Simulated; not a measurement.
Ideal-gas functions of `[NH2][SnH][F]` radical at 800 K and 1 bar, from a frequency run at PBE0-D4/def2-TZVP.

Molar mass 154.74 g/mol, point group C1 (symmetry number 1), electronic degeneracy 2, moments of inertia 50.974, 84.655, 130.245 u Å². Harmonic wavenumbers (cm⁻¹, unscaled): 132, 203, 472, 494, 545, 594, 624, 783, 1554, 1735, 3530, 3632.

Use S(trans) = R[1.5 ln M + 2.5 ln T − 1.1517]; rotational temperatures θ = 24.2544 K / I; S(rot) = R[ln(√π/σ · √(T³/θAθBθC)) + 1.5]; for each mode x = 1.438777 ν̃/T, S = R[x/(eˣ − 1) − ln(1 − e⁻ˣ)] and H = RT x/(eˣ − 1); 1 cm⁻¹ = 0.0119627 kJ/mol; R = 8.31446 J/(mol·K).

Question: By hand: the entropy, in J/(mol·K).

Answer: Translation 192.3. Rotation: θ = 0.4758, 0.2865, 0.1862 K, giving 115.9. Vibration, mode by mode: 20.29, 16.74, 9.92, 9.57, 8.81, 8.15, 7.78, 6.12, 2.04, 1.57, 0.11, 0.09, in all 91.2. Electronic 5.8. Sum 405.2 J/(mol·K).

Question: By hand: H − E and G − E in kJ/mol, counted from the electronic energy.

Answer: Zero-point energy ½ × 14298 × 0.0119627 = 85.5; thermal vibration 36.3; translation, rotation and pV give 4 RT = 26.6. H − E = 148.4 kJ/mol, and G − E = 148.4 − 800 × 405.2/1000 = -175.8 kJ/mol.

Vibration gives 23 % of the entropy, 20.3 J/(mol·K) of it from the mode under 150 cm⁻¹: soft modes count most, and the harmonic formula is weakest for them. The sum counts one conformer and one mirror image; others add a mixing term.

Wall-clock times of runs on this molecule (6 atoms): PBE0-D4/def2-TZVP relaxation, 33 s; PBE0-D4/def2-TZVP vibrational analysis, 85 s. They ran on 2 threads (processor not recorded). The program was a development build.
